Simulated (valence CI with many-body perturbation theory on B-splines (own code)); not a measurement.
Ra17+: one-electron terms

Level of theory: configuration interaction combined with many-body perturbation theory (CI+MBPT): three valence electrons over a frozen Dirac-Fock core [Xe] 4f14, a basis of 7 s, 7 p, 8 d, 6 f, 4 g, 1 h functions for each j, with the one-electron correlation potential Σ1, the two-electron term Σ2, the three-electron term Σ3, Breit, model QED; selected CI, second order for the rest, scaled by the run's own slope (own B-spline code, finite nucleus).

No measured spectrum was set against this ion. As an estimate, terms of the open shell hold to 2 to 4 % of their energy, and close levels can change places. Excitations out of the core, of the other parity, are not computed and may begin above about 67 eV (a cautious bound); beyond it only levels of the ground parity were kept, without lifetimes.

These are the spectroscopic orbitals of the CI (the correlating ones are not listed), shaped by the core and the other valence electrons. h is the expectation value of the core's Dirac-Fock operator, without the valence repulsion; Σ1 is computed up to l = 3 at one energy for each symmetry, that of its lowest orbital but kept below the first core excitation, so for empty shells it is not the orbital's own correlation shift; Breit and QED include the response of the core.

| Orbital | h (hartree) | Σ1 (cm⁻¹) | Breit (cm⁻¹) | QED (cm⁻¹) | ⟨r⟩ (bohr) |
| --- | --- | --- | --- | --- | --- |
| 6s1/2 | -12.274 | -13722 | 1545 | 1425 | 1.300 |
| 7s1/2 | -7.7875 | -5010 | 779 | 709 | 2.045 |
| 8s1/2 | -5.4033 | -2527 | 440 | 405 | 2.955 |
| 6p1/2 | -11.355 | -12081 | 2365 | 77.5 | 1.366 |
| 7p1/2 | -7.3109 | -4789 | 1226 | 41.2 | 2.138 |
| 8p1/2 | -5.1225 | -2497 | 704 | 24.3 | 3.077 |
| 6p3/2 | -10.721 | -9432 | 1138 | 167 | 1.454 |
| 7p3/2 | -6.9846 | -3984 | 610 | 89.9 | 2.242 |
| 8p3/2 | -4.9309 | -2135 | 411 | 53.4 | 3.200 |
| 5d3/2 | -15.957 | -17675 | 1884 | -374 | 0.8657 |
| 6d3/2 | -9.2689 | -7052 | 785 | -107 | 1.587 |
| 7d3/2 | -6.2046 | -3400 | 425 | -55.2 | 2.441 |
| 5d5/2 | -15.671 | -16555 | 894 | -218 | 0.8846 |
| 6d5/2 | -9.1475 | -6941 | 427 | -51.4 | 1.610 |
| 7d5/2 | -6.1393 | -3376 | 243 | -25.9 | 2.468 |
| 5f5/2 | -11.697 | -25681 | -65.5 | -231 | 1.046 |
| 6f5/2 | -7.4356 | -7572 | 32.8 | -91.8 | 1.856 |
| 5f7/2 | -11.643 | -23185 | -411 | -188 | 1.054 |
| 6f7/2 | -7.4065 | -7172 | -128 | -72.4 | 1.865 |
| 5g7/2 | -8.4217 |  | -217 | -62.6 | 1.333 |
| 5g9/2 | -8.4234 |  | -264 | -58.7 | 1.333 |

Among the shells of the start configuration 5d3, Σ1 is largest in size for 5d3/2, where it is 0.50 % of h.

Lowest root of each symmetry, sizes in configuration state functions:

```csv
J,Parity,Roots,Reference,Variational,Second order,Change by selected CI (cm⁻¹),Change by second order (cm⁻¹)
1/2,even,6,64,4290,10493,-2101,-1
3/2,even,10,112,6741,18767,-2021,-1
5/2,even,10,131,7911,25304,-1403,-1
7/2,even,7,117,7512,23300,-1814,-1
9/2,even,6,93,6704,20457,-2006,-1
11/2,even,2,57,5020,16163,-2160,-2
1/2,odd,14,88,5736,10505,-1833,-1
3/2,odd,23,150,10061,19574,-2049,-1
5/2,odd,26,173,12258,24030,-2123,-1
7/2,odd,24,164,12268,25824,-1382,-1
9/2,odd,18,128,10513,23328,-1759,-1
11/2,odd,11,88,7600,18611,-1750,-1
13/2,odd,5,52,4455,13993,-1405,-1
15/2,odd,2,29,2122,8309,-2122,-1
```

Timing: the run behind this took 93 s (wall time) on one thread of Intel Xeon at 2.3 GHz. The host was shared, so the time is rough.
